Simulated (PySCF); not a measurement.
Ranking problems on computed properties.

Each SMILES stands for a single optimised conformer of the isolated species, non-relativistic unless stated; the electronic structure was computed with PySCF and density fitting.

Dipoles, sizes and rotational constants follow the conformer. The torsions of the flexible species, by atom-mapped SMILES:
- `[CH3:1][C:2]#[C:3][C@@H:4]([F:5])[C@H:6]([F:7])[SiH2:8][S:9][CH3:10]`: C3–C4–C6–F7 -42°, C4–C6–Si8–S9 -64°, C6–Si8–S9–C10 -177°
- `[CH3:1][C:2]1=[CH:3][SiH2:4][C:5]([CH3:6])=[C:7]1[C:8](=[O:9])[OH:10]`: C5–C7–C8–O9 -43°, H–O10–C8–C7 -178°
- `[O:1]=[C:2]1[CH2:3][CH:4](/[C:5]([SiH3:6])=[CH:7]/[SiH3:8])[CH2:9]1`: C3–C4–C5–Si6 47°
- `[CH3:1][C:2](=[O:3])[C:4]1=[C:5]([CH2:6][CH:7]=[O:8])[CH2:9][SiH2:10]1`: C1–C2–C4–C5 174°, C4–C5–C6–C7 82°, C5–C6–C7–O8 109°
- `[CH3:1][C:2]#[C:3][C:4](=[C:5]=[O:6])[CH2:7][SiH2:8][O:9][CH3:10]`: C3–C4–C7–Si8 70°, C4–C7–Si8–O9 -178°, C7–Si8–O9–C10 -179°
- `[CH:1]#[C:2][C@H:3]([CH2:4][S:5][CH2:6][CH3:7])[SiH:8]([F:9])[F:10]`: C2–C3–C4–S5 -72°, C3–C4–S5–C6 -118°, C4–S5–C6–C7 -76°, C2–C3–Si8–F9 174°
- `[CH3:1][C:2]#[C:3][Si@@:4]1([CH3:5])[CH2:6][C@H:7]1[C:8](=[O:9])[OH:10]`: C6–C7–C8–O9 18°, H–O10–C8–C7 -177°
- `[CH3:1][C:2]#[C:3][C:4](=[O:5])[O:6][CH2:7][C@H:8]1[CH2:9][SiH2:10]1`: C3–C4–O6–C7 178°, C4–O6–C7–C8 -81°, O6–C7–C8–C9 -150°

The conformers of `C#CCC[SiH2]/C=C/C(=O)O` aren't listed.

Problem. Rank by HOMO energy, highest first (PBE0/pcSseg-1 at GFN2-xTB geometries).
A. `O=C1CC(/C([SiH3])=C/[SiH3])C1`
B. `CC#CC(=C=O)C[SiH2]OC`
C. `CC1=C[SiH2]C(C)=C1C(=O)O`
D. `C#CCC[SiH2]/C=C/C(=O)O`
E. `CC(=O)C1=C(CC=O)C[SiH2]1`
F. `CS[SiH2][C@@H](F)[C@H](F)C#CC`

Solution. B (-6.02 eV), C (-6.56 eV), F (-7.01 eV), E (-7.20 eV), A (-7.30 eV), D (-7.76 eV).

Problem. Rank by smallest rotational constant, lowest first (GFN2-xTB).
A. `CC1=C[SiH2]C(C)=C1C(=O)O`
B. `CC#C[C@@H](F)[C@H](F)[SiH2]SC`
C. `[SiH]([C@H](C#C)CSCC)(F)F`
D. `CC#C[Si@@]1(C)C[C@H]1C(=O)O`
E. `CC#CC(=O)OC[C@H]1C[SiH2]1`

Solution. B (0.373 GHz), E (0.425 GHz), C (0.495 GHz), D (0.594 GHz), A (0.675 GHz).

Problem. Give the two extremes of that set in cm⁻¹.

Solution. `CC#C[C@@H](F)[C@H](F)[SiH2]SC`: 0.0124 cm⁻¹; `CC1=C[SiH2]C(C)=C1C(=O)O`: 0.0225 cm⁻¹.

Problem. Rank by HOMO–LUMO gap, lowest first (PBE0/pcSseg-1 at GFN2-xTB geometries).
A. `CC#C[C@@H](F)[C@H](F)[SiH2]SC`
B. `C(O)(=O)[C@@H]1C[Si@]1(C)C#CC`
C. `CC#CC(=O)OC[C@H]1C[SiH2]1`
D. `CC1=C[SiH2]C(C)=C1C(=O)O`
E. `O=C1CC(/C([SiH3])=C/[SiH3])C1`
F. `C#CCC[SiH2]/C=C/C(=O)O`

Solution. D (4.85 eV), F (5.94 eV), C (6.06 eV), E (6.21 eV), B (6.34 eV), A (7.02 eV).

Problem. Give the two extremes of that set in kcal/mol.

Solution. `CC1=C[SiH2]C(C)=C1C(=O)O`: 112 kcal/mol; `CC#C[C@@H](F)[C@H](F)[SiH2]SC`: 162 kcal/mol.

Problem. Rank by dipole moment, highest first (PBE0/pcSseg-1 at GFN2-xTB geometries).
A. `C#C[C@H](CSCC)[SiH](F)F`
B. `CC(=O)C1=C(CC=O)C[SiH2]1`
C. `CC#C[C@@H](F)[C@H](F)[SiH2]SC`
D. `CC#C[Si@@]1(C)C[C@H]1C(=O)O`
E. `CC1=C[SiH2]C(C)=C1C(=O)O`

Solution. B (3.95 D), D (2.46 D), A (2.05 D), E (1.37 D), C (1.14 D).

Time and hardware: 9 timed runs behind this (PBE0/pcSseg-1 NMR shielding; inputs of 20 to 21 atoms) needed 63 s to 1.9 min of wall time each (median 1.8 min), on one thread of Arm Neoverse N1 or Arm Neoverse V1. The hosts were shared with other jobs.
